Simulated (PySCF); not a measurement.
Match the calculated data to a structure.

All candidates are C6H10O.

* NMR, other nuclei: isotropic shieldings of nuclei other than C and H, by class: -57 (1 O) ppm [GIAO PBE0/pcSseg-1]
* UV, strongest line: among the 8 lowest singlet transitions: S5 at 6.93 eV (179 nm, f = 0.037) [TDDFT B3LYP/def2-SVPD]
* Dipole: 2.15 D [B3LYP/def2-SVPD]
* Polarisability: 75.8 au [B3LYP/def2-SVPD]
* Triplet: lowest triplet excitation (Tamm–Dancoff): 3.23 eV [TDA B3LYP/def2-SVPD]
* UV, first state: lowest singlet excitation: 3.59 eV (345 nm, f = 0.000) [TDDFT B3LYP/def2-SVPD]
* 13C NMR: chemical shifts (computed TMS as zero) by class: 205.1 (1 C), 34.1 (3 C), 32.5 (1 C), 32.3 (1 C) ppm [GIAO PBE0/pcSseg-1]
* Rotational structure: rotational constants A, B, C: 4.484, 1.639, 1.625 GHz [GFN2-xTB]

Gas-phase values; electronic properties from PySCF, density fitting. Levels stand in brackets. Geometry: GFN2-xTB; no solvent, vibrations or thermal averaging. Each NMR value is the plain mean over a class of atoms that symmetry, rotation or inversion makes alike.

Question: Which candidate is it?
A. `C=CC[C@@H](C)C=O`
B. `C1C[C@H]2CC[C@@H]1O2`
C. `OCC1=CCCC1`
D. `CC(C)(C)C=C=O`
E. `COC12CC(C1)C2`

Answer: D. It is `CC(C)(C)C=C=O`. Numbering: `[CH3:1][C:2]([CH3:3])([CH3:4])[CH:5]=[C:6]=[O:7]`. Its formula, C6H10O, gives 2 degrees of unsaturation: 0 rings and 2 π bonds in the structure found. 6 carbons fall into 4 classes; from least to most shielded: central carbon of a ketene [C6] (205.1 ppm), methyl carbon [C1/C3/C4] (34.1 ppm, 3 C, up to 5.9 ppm apart in this geometry), outer carbon of cumulated double bonds [C5] (32.5 ppm), quaternary sp3 carbon [C2] (32.3 ppm). The other shieldings belong to: -57 ppm, oxygen bonded to C [O7]. S1 is mainly HOMO→LUMO (weight 0.99); the largest Löwdin shares of the orbital it empties are 0.38 on the outer carbon of cumulated double bonds, 0.23 on the oxygen bonded to C, 0.22 on the central carbon of a ketene and 0.05 on the quaternary sp3 carbon, of the orbital it fills 0.37 on the central carbon of a ketene, 0.31 on the oxygen bonded to C, 0.13 on the outer carbon of cumulated double bonds and 0.07 on the hydrogen on carbon. The optimised geometry has point group Cs and is an asymmetric top.

The others, at the same levels:
- `OCC1=CCCC1` fails: it has 6 carbon classes against 4; its computed 13C shifts are 154.1 (1 C), 134.9 (1 C), 66.4 (1 C), 37.2 (1 C), 36.1 (1 C), 26.6 (1 C) ppm, rotational constant A is 5.754 GHz (against 4.484 GHz) and smallest rotational constant is 1.510 GHz (against 1.625 GHz).
- `COC12CC(C1)C2` fails: its computed 13C shifts are 70.0 (1 C), 55.2 (1 C), 51.9 (3 C), 18.4 (1 C) ppm, rotational constant A is 5.523 GHz (against 4.484 GHz) and smallest rotational constant is 2.098 GHz (against 1.625 GHz).
- `C=CC[C@@H](C)C=O` fails: it has 6 carbon classes against 4; its computed 13C shifts are 210.5 (1 C), 145.9 (1 C), 125.4 (1 C), 47.4 (1 C), 43.1 (1 C), 15.7 (1 C) ppm and smallest rotational constant is 1.293 GHz (against 1.625 GHz).
- `C1C[C@H]2CC[C@@H]1O2` fails: it has 2 carbon classes against 4; its computed 13C shifts are 78.5 (2 C), 33.5 (4 C) ppm, lowest singlet excitation is 6.73 eV (184 nm, f = 0.015) (against 3.59 eV) and lowest triplet excitation (Tamm–Dancoff) is 6.64 eV (against 3.23 eV).

Each candidate is one conformer, not necessarily the lowest. The conformers computed, where there is a choice (atom-mapped SMILES and torsion angles):
- `[CH3:1][C:2]([CH3:3])([CH3:4])[CH:5]=[C:6]=[O:7]`: C1–C2–C5–C6 -120°
- `[CH3:1][O:2][C@@:3]12[CH2:4][C@@H:5]([CH2:6]1)[CH2:7]2`: C1–O2–C3–C4 180°
- `[CH2:1]=[CH:2][CH2:3][C@@H:4]([CH3:5])[CH:6]=[O:7]`: C1–C2–C3–C4 122°, C2–C3–C4–C5 171°, C3–C4–C6–O7 -135°

The conformers of `OCC1=CCCC1` and `C1C[C@H]2CC[C@@H]1O2` aren't listed.

Wall time of the runs with 17 atoms in the input: PBE0/pcSseg-1 NMR shielding (5 runs), 20 to 62 s each; TDDFT PBE0/def2-SVPD (2 runs), 44 to 69 s each; TDDFT B3LYP/def2-SVPD (2 runs), 34 to 98 s each. They ran on one thread of AMD EPYC or Arm Neoverse N1 (where recorded). Each time covers all that its run computed. Some hosts were shared with other jobs.
